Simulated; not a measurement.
Series: H-ended Ge [110] rods of face-fused adamantane cages. Isolated molecules, 0 K electronic values unless said otherwise. Each species was relaxed from one start; no search for lower structures was made at this level.

The numbers are results of PBE-D3(BJ)/def2-SVP run with an electronic-structure code, not measurements.

```json
[
 {"species": "Ge10H16 rod of 1 cage", "LUMO (eV)": "-1.40", "HOMO–LUMO gap (eV)": "5.12", "dipole moment (D)": "0.00"},
 {"species": "Ge14H20 rod of 2 cages", "LUMO (eV)": "-1.50", "HOMO–LUMO gap (eV)": "(withheld)", "dipole moment (D)": "0.00"},
 {"species": "Ge18H24 rod of 3 cages", "LUMO (eV)": "-1.80", "HOMO–LUMO gap (eV)": "4.11", "dipole moment (D)": "0.06"},
 {"species": "Ge26H32 rod of 5 cages", "LUMO (eV)": "(withheld)", "HOMO–LUMO gap (eV)": "(withheld)", "dipole moment (D)": "0.07"}
]
```

Problem. Some entries are withheld; supply them.

Solution. 
- Ge14H20 rod of 2 cages, HOMO–LUMO gap (eV): 4.59
- Ge26H32 rod of 5 cages, LUMO (eV): -2.10
- Ge26H32 rod of 5 cages, HOMO–LUMO gap (eV): 3.50
